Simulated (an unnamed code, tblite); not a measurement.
Series BEt2X: vertical triplet (eV) at several levels, gas phase, relaxed structures; the unnamed code, xTB through tblite. xTB has no spin-polarisation term. A dash marks a value that wasn't run or was left out as unsound. The structures are stationary points that may keep the symmetry of their start. Remarks come from the PBE and PBE0 runs and from stability tests at other levels; not every state was tested. HOMO above LUMO (over both spins in singlets and doublets, within one spin in higher multiplets; at PBE or PBE0), or a gap under 0.15 eV within one spin, warns that the state may not be the lowest or that an electron is smeared out.

```json
{"species": "BEt2(CN) (C5H10BN)", "state": "singlet", "geometry": "PBE-D4/def2-SVP", "GFN1-xTB": "4.05", "GFN2-xTB": "3.49", "PBE-D4/def2-TZVP": "4.10", "r2SCAN-D4/def2-TZVP": "4.18", "PBE0-D4/def2-TZVP": "4.50", "remarks": "–"}
{"species": "BEt2(OiPr) (C7H17BO)", "state": "singlet", "geometry": "PBE-D4/def2-SVP", "GFN1-xTB": "6.04", "GFN2-xTB": "5.83", "PBE-D4/def2-TZVP": "5.30", "r2SCAN-D4/def2-TZVP": "5.48", "PBE0-D4/def2-TZVP": "5.77", "remarks": "–"}
{"species": "BEt2Ph (C10H15B)", "state": "singlet", "geometry": "PBE-D4/def2-SVP", "GFN1-xTB": "3.81", "GFN2-xTB": "3.71", "PBE-D4/def2-TZVP": "3.68", "r2SCAN-D4/def2-TZVP": "3.67", "PBE0-D4/def2-TZVP": "3.81", "remarks": "–"}
{"species": "BEt2(iBu) (C8H19B)", "state": "singlet", "geometry": "r2SCAN-D4/def2-SVP", "GFN1-xTB": "5.06", "GFN2-xTB": "4.80", "PBE-D4/def2-TZVP": "–", "r2SCAN-D4/def2-TZVP": "4.82", "PBE0-D4/def2-TZVP": "5.12", "remarks": "gap within one spin near zero at PBE or PBE0 (triplet), HOMO above LUMO (triplet)"}
```

Over the 3 species that have every level, the mean is 4.64 at GFN1-xTB, 4.34 at GFN2-xTB, 4.36 at PBE-D4/def2-TZVP, 4.44 at r2SCAN-D4/def2-TZVP, 4.69 at PBE0-D4/def2-TZVP.

Cost: r2SCAN-D4/def2-SVP relaxation in the unnamed code (28 atoms), 67 s on 4 threads. Time covers all that its run computed. The hosts were shared with other jobs. The unnamed code was a development build.
